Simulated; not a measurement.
`C=C([SeH])BF`. Charge 0, multiplicity 1. Correlated methods include outer-core shells of Se, which these sets cover unevenly. Scalar relativity is left out up to krypton.

Cartesian coordinates in Å:
```
C -0.7075 -1.0037 0.8199
C -0.2940 0.0431 0.0957
Se -1.4425 1.5244 -0.2302
B 1.1437 0.0075 -0.4648
F 1.6216 1.0067 -1.1899
H -1.6972 -1.0814 1.2601
H -0.0309 -1.8349 0.9901
H -0.4573 2.2658 -1.0238
H 1.8640 -0.9274 -0.2571
```

Question: Give the diagnostics of a CCSD(T)/def2-TZVPP run (frozen core). (Estimate.)

Answer: Computed: T1 = 0.0121, largest single amplitude 0.030, largest double 0.045, (T) share of the correlation energy 3.9 %, 10 CCSD cycles. The RHF solution is unstable towards an unrestricted one. T1 lies under the customary mark of 0.02 for closed shells.
